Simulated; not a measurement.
A set of 12 reactions (substitution), with CCSD(T)/CBS values in kJ/mol:

```json
{"reaction": "`FC(C=S)N[SiH3]` + H₂S → `S=CS` + `FCN[SiH3]`", "ΔE": "-15.8"}
{"reaction": "`C=C/N=C/O[SiH3]` + H₂Se → `C=C/N=C\\[SeH]` + `O[SiH3]`", "ΔE": "12.2"}
{"reaction": "`C/N=C\\C=N\\C` + HCl → `C/N=C/Cl` + `C=NC`", "ΔE": "32.0"}
{"reaction": "`[GeH3][c]1ccccc1` + CH₃SH → `CSc1ccccc1` + GeH₄", "ΔE": "17.4"}
{"reaction": "`C[SiH]1[O][Al]1[OH]` + `BN[SiH2]C` → `BN(C)[SiH2]C` + `[OH][Al]1[O][SiH2]1`", "ΔE": "82.6"}
{"reaction": "`C=C=C(C)S` + `CC[TeH]` → `CC[Te]C` + `C=C=CS`", "ΔE": "2.2"}
{"reaction": "`C[Si]1(Cl)[SiH2][SiH2]1` + `[CH3][Sn][OH]` → `C[O][Sn][CH3]` + `Cl[SiH]1[SiH2][SiH2]1`", "ΔE": "106.8"}
{"reaction": "`C[Si](C)(F)F` + `[F][Al]([SH])[Cl]` → `C[S][Al]([F])[Cl]` + `C[SiH](F)F`", "ΔE": "74.1"}
{"reaction": "`C=CC1=CC1` + `N[SiH2][AlH2]` → `C=CN[SiH2][AlH2]` + `C1=CC1`", "ΔE": "-11.6"}
{"reaction": "`N=C(S)CO` + `[SiH3]S` → `OCS[SiH3]` + `N=CS`", "ΔE": "33.0"}
{"reaction": "`[SiH3]NC=S` + `[NH2][InH2]` → `S=C[NH][InH2]` + `N[SiH3]`", "ΔE": "-18.9"}
{"reaction": "`BC(Cl)CC` + H₂Se → `CC[SeH]` + `BCCl`", "ΔE": "25.8"}
```

Computed with an electronic-structure code on PBE0-D4/def2-TZVP structures; ΔE is electronic, products minus reactants. CBS: MP2 limit from def2 TZ/QZ plus the TZ coupled-cluster correction, frozen cores. This one scheme is used for every species. Double bonds are as drawn, so ΔE can hold a change between cis and trans. DFT in def2-TZVPP. B3LYP here is the variant with VWN-RPA as its local correlation; programs differ in this. def2 core potentials past Kr. For Ge, In, Se, Sn, Te outer-core shells are correlated without core-valence functions, which leaves a few kJ/mol of doubt a bond. Scalar relativity is left out up to krypton. Each species was taken in one conformer, which may not be the lowest. Close contacts that the SMILES don't draw, and that count in the energies: Cl···B 2.13 Å in `BC(Cl)CC`.

Give the mean, mean absolute and largest difference (level minus CCSD(T)/CBS, kJ/mol) for: PBE-D4, PBE0-D4, ωB97X-V, B2PLYP, PBE, r2SCAN, PBE0, B3LYP, MP2/def2-TZVPP, CCSD/def2-TZVPP, HF/def2-QZVPP, MP2/def2-QZVPP, SCS-MP2/def2-QZVPP, CCSD/CBS(def2). (Estimate.)

The calculation gave: 
```json
{"level": "PBE-D4", "mean": "-4.3", "mean absolute": "6.5", "largest": "-18.2"}
{"level": "PBE0-D4", "mean": "-1.7", "mean absolute": "4.8", "largest": "-12.9"}
{"level": "ωB97X-V", "mean": "-1.1", "mean absolute": "4.4", "largest": "12.9"}
{"level": "B2PLYP", "mean": "-1.5", "mean absolute": "3.7", "largest": "-10.3"}
{"level": "PBE", "mean": "-4.4", "mean absolute": "6.3", "largest": "-21.2"}
{"level": "r2SCAN", "mean": "-2.2", "mean absolute": "5.7", "largest": "-15.9"}
{"level": "PBE0", "mean": "-1.8", "mean absolute": "4.7", "largest": "-13.2"}
{"level": "B3LYP", "mean": "-2.4", "mean absolute": "6.4", "largest": "-15.0"}
{"level": "MP2/def2-TZVPP", "mean": "0.3", "mean absolute": "2.4", "largest": "5.8"}
{"level": "CCSD/def2-TZVPP", "mean": "1.8", "mean absolute": "3.6", "largest": "7.2"}
{"level": "HF/def2-QZVPP", "mean": "1.8", "mean absolute": "10.8", "largest": "27.8"}
{"level": "MP2/def2-QZVPP", "mean": "-0.3", "mean absolute": "2.4", "largest": "7.5"}
{"level": "SCS-MP2/def2-QZVPP", "mean": "-1.0", "mean absolute": "2.3", "largest": "7.1"}
{"level": "CCSD/CBS(def2)", "mean": "0.9", "mean absolute": "2.1", "largest": "6.0"}
```

The largest T1 diagnostic in the set is 0.018, for `S=C[NH][InH2]` (customary mark 0.02).

CCSD(T)/CBS is a level of theory with its own doubt, and the functionals carry their triple-zeta basis error, so these figures describe this set and don't rank the functionals.

Wall times of runs on species here (2 to 16 atoms): PBE-D4/def2-TZVPP single point (47 runs), 0.2 to 10 s each on 2 to 4 threads, plus one NVIDIA H100 GPU for 3 of the runs; PBE0-D4/def2-TZVPP single point (47 runs), 0.2 to 15 s each on 2 to 4 threads, plus one NVIDIA H100 GPU for 3 of the runs; CCSD(T)/def2-QZVPP single point (10 runs), 0.95 to 49 s each on 2 to 4 threads, plus one NVIDIA H100 GPU for 4 of the runs; MP2/def2-QZVPP single point (36 runs), 4.3 to 41 s each on 2 to 4 threads, plus one NVIDIA H100 GPU for 3 of the runs; CCSD(T)/def2-TZVPP single point (47 runs), 0.25 s to 16 min each on 2 to 4 threads, plus one NVIDIA H100 GPU for 7 of the runs; PBE0-D4/def2-TZVP vibrational analysis (36 runs), 1.5 s to 3.8 min each on 2 to 4 threads, plus one NVIDIA H100 GPU for 2 of the runs. They ran on various AMD EPYC, Arm Neoverse and Intel Xeon processors (where recorded). Some hosts and some GPUs were shared with other jobs. The program was a development build.
